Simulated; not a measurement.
## Relative stability

The two ends of one reaction step of C3H10Si, closed shell (PBE0-D4/def2-TZVP).

A:

Si1  (-0.386, 0.597, 0.931)
C2  (1.204, -0.129, 0.244)
C3  (1.284, -0.111, -1.279)
C4  (-1.895, -0.331, 0.323)
H5  (-1.849, -1.383, 0.614)
H6  (-0.346, 0.561, 2.422)
H7  (-0.488, 2.028, 0.517)
H8  (2.043, 0.429, 0.675)
H9  (1.304, -1.154, 0.619)
H10  (0.483, -0.703, -1.731)
H11  (1.196, 0.906, -1.671)
H12  (2.232, -0.520, -1.639)
H13  (-1.973, -0.284, -0.766)
H14  (-2.809, 0.095, 0.742)
(Å)

B:

Si1  (-1.376, 0.991, 1.443)
C2  (1.721, -0.473, 0.017)
C3  (1.093, -0.821, -1.320)
C4  (-2.473, 0.707, 0.178)
H5  (1.223, -0.994, 0.839)
H6  (-1.145, 0.018, 2.532)
H7  (-0.578, 2.231, 1.545)
H8  (1.660, 0.601, 0.219)
H9  (2.778, -0.749, 0.051)
H10  (1.158, -1.893, -1.522)
H11  (0.037, -0.541, -1.342)
H12  (1.592, -0.300, -2.141)
H13  (-2.636, 1.427, -0.616)
H14  (-3.055, -0.205, 0.114)
(Å)

Computed with an electronic-structure code (basis: def2-TZVPP); correlated methods freeze the cores. B3LYP uses VWN-RPA correlation.

Which structure is lower at CCSD(T), and by how much? (To be estimated.)

The calculation gives: A, by 2.133 eV (electronic energy, against the other). By their contacts, A is C₃H₁₀Si (CC[SiH2]C) and B is a complex of CH₄Si ([CH2][SiH2]) + C₂H₆ (CC).

All methods give the same order:

| method | E(B) − E(A) (eV) |
| --- | --- |
| SPW92 | 2.309 |
| PBE-D4 | 2.096 |
| BLYP-D4 | 1.920 |
| r2SCAN-D4 | 2.207 |
| B97M-V | 2.147 |
| PBE0-D4 | 2.274 |
| B3LYP-D4 | 2.083 |
| r2SCAN0-D4 | 2.325 |
| BHLYP-D4 | 2.267 |
| CAM-B3LYP-D4 | 2.210 |
| wB97X-V | 2.328 |
| wB97M-V | 2.228 |
| B2PLYP | 2.097 |
| PBE-QIDH | 2.356 |
| RPA on PBE | 2.050 |
| HF | 2.244 |
| MP2 | 2.230 |
| CCSD | 2.181 |
| CCSD(T) | 2.133 |

No T1 diagnostic of these runs exceeds 0.012. The restricted Hartree–Fock reference is unstable towards an unrestricted one at one or more of these structures.

Labels in which every atom is bracketed show which atoms are joined, not bond orders.

For scale, one of the runs: CCSD(T)/def2-TZVPP, 275 basis functions, launched by `dft run in.yaml --threads 4 --pin off --events-out ev --progress --plain --max-ram 9574MiB`. The run took 2.4 min on 4 CPU threads of an Arm Neoverse V2 (shared host), with 7.4 GiB of host memory at its peak.
